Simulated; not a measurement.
Reactions of C₂H₆F₂OSi, SMILES `C[SiH2]OC(F)F`.

Gas-phase electronic energies from the program, PBE0-D4/def2-TZVP geometries. CCSD(T)/CBS is the MP2 limit (def2-TZVPP, def2-QZVPP) plus CCSD(T) − MP2 in def2-TZVPP, frozen cores. This one scheme is used for every species. DFT in def2-TZVPP. def2 core potentials past Kr. For Se, Sn outer-core shells are correlated without core-valence functions, which leaves a few kJ/mol of doubt a bond. Scalar relativity is left out up to krypton. Each species was taken in one conformer, which may not be the lowest.

```json
{"reaction": "`C[SiH2]OC(F)F` + `C=[N][SnH3]` → `C=[N][SnH2][CH3]` + `FC(F)O[SiH3]`", "CCSD(T)/CBS(def2) (kJ/mol)": "?"}
{"reaction": "`C[SiH2]OC(F)F` + `CSS` → `C[SiH2]SSC` + `OC(F)F`", "CCSD(T)/CBS(def2) (kJ/mol)": "19"}
{"reaction": "`C[SiH2]OC(F)F` + `N[SiH2]F` → `C[SiH2]N[SiH2]F` + `OC(F)F`", "CCSD(T)/CBS(def2) (kJ/mol)": "?"}
{"reaction": "`C[SiH2]OC(F)F` + `N[SiH3]` → `FC(F)N[SiH3]` + `C[SiH2]O`", "CCSD(T)/CBS(def2) (kJ/mol)": "0"}
{"reaction": "`C[SiH2]OC(F)F` + `B[SeH]` → `B[Se][SiH2]C` + `OC(F)F`", "CCSD(T)/CBS(def2) (kJ/mol)": "23"}
{"reaction": "`C[SiH2]OC(F)F` + `C[NH][SnH2][OH]` → `C[NH][SnH2][O]C` + `FC(F)O[SiH3]`", "CCSD(T)/CBS(def2) (kJ/mol)": "?"}
{"reaction": "`C[SiH2]OC(F)F` + `C=N` → `C=N[SiH2]C` + `OC(F)F`", "CCSD(T)/CBS(def2) (kJ/mol)": "47"}
{"reaction": "`C[SiH2]OC(F)F` + `C=CF` → `C=C(F)C(F)F` + `C[SiH2]O`", "CCSD(T)/CBS(def2) (kJ/mol)": "4"}
{"reaction": "`C[SiH2]OC(F)F` + `PS` → `C[SiH2]SP` + `OC(F)F`", "CCSD(T)/CBS(def2) (kJ/mol)": "21"}
```

Question: Fill in the missing values. (Estimate.)

Answer: The calculation gave: `C[SiH2]OC(F)F` + `C=[N][SnH3]` → `C=[N][SnH2][CH3]` + `FC(F)O[SiH3]`: +12.2 kJ/mol; `C[SiH2]OC(F)F` + `N[SiH2]F` → `C[SiH2]N[SiH2]F` + `OC(F)F`: +27.4 kJ/mol; `C[SiH2]OC(F)F` + `C[NH][SnH2][OH]` → `C[NH][SnH2][O]C` + `FC(F)O[SiH3]`: +106.7 kJ/mol.

Largest T1 diagnostic: 0.014, for `C=[N][SnH3]`.

Wall-clock times of runs on species here (5 to 14 atoms): PBE0-D4/def2-TZVPP single point (22 runs), 0.6 to 8.5 s each on 2 to 4 threads, plus one NVIDIA H100 GPU for 2 of the runs; CCSD(T)/def2-TZVPP single point (22 runs), 2.5 s to 7 min each on 2 to 4 threads, plus one NVIDIA H100 GPU for 2 of the runs. They ran on various AMD EPYC, Arm Neoverse and Intel Xeon processors (where recorded). Some hosts and some GPUs were shared with other jobs. The program was a development build.
